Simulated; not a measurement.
Values are calculated unless marked as measured or tabulated.
Species: Th9+. Configuration: [Hg] 6p1. Level of theory: non-relativistic Kohn-Sham, PBE, spin-polarised, spherical densities, point nucleus; open shells are filled with parallel spins first (spin-orbit coupling, left out, can overturn this in heavy ions); relativity is left out, which matters for an element this heavy (a radial shooting solver on a logarithmic mesh with Libxc functionals).

Unscreened Slater integrals over Kohn-Sham orbitals (eV). They are taken over the spin-up orbitals. Empty in this configuration: 5f.

integral    value
F0(6p,6p)  14.529
F2(6p,6p)  8.0525
F0(6p,6s)  14.999
G1(6p,6s)  10.431
F0(6p,5d)  17.404
F2(6p,5d)  6.2326
G1(6p,5d)  1.7442
G3(6p,5d)  1.7689
F0(6p,5p)  17.707
F2(6p,5p)  5.7181
G0(6p,5p)  1.0451
G2(6p,5p)  1.4676
F0(6p,5f)  16.418
F2(6p,5f)  7.3751
G2(6p,5f)  4.0963
G4(6p,5f)  3.2495
F0(6s,6s)  15.543
F0(6s,5d)  18.380
G2(6s,5d)  2.2951
F0(6s,5p)  18.725
G1(6s,5p)  1.5685
F0(6s,5f)  17.229
G3(6s,5f)  4.3499
F0(5d,5d)  26.937
F2(5d,5d)  14.383
F4(5d,5d)  9.8284
F0(5d,5p)  28.288
F2(5d,5p)  15.068
G1(5d,5p)  19.093
G3(5d,5p)  12.095
F0(5d,5f)  23.094
F2(5d,5f)  11.525
F4(5d,5f)  7.5733
G1(5d,5f)  13.961
G3(5d,5f)  8.7138
G5(5d,5f)  6.2476
F0(5p,5p)  29.913
F2(5p,5p)  16.227
F0(5p,5f)  23.880
F2(5p,5f)  11.383
G2(5p,5f)  9.8481
G4(5p,5f)  6.7367
F0(5f,5f)  20.617
F2(5f,5f)  10.699
F4(5f,5f)  7.1209
F6(5f,5f)  5.2745

Derived for the open shells (J is the average intra-shell exchange parameter used in DFT+U). 6p: J = F2/5 = 1.610 eV.

The run behind this needed 0.24 s of wall time on one thread (processor not recorded).
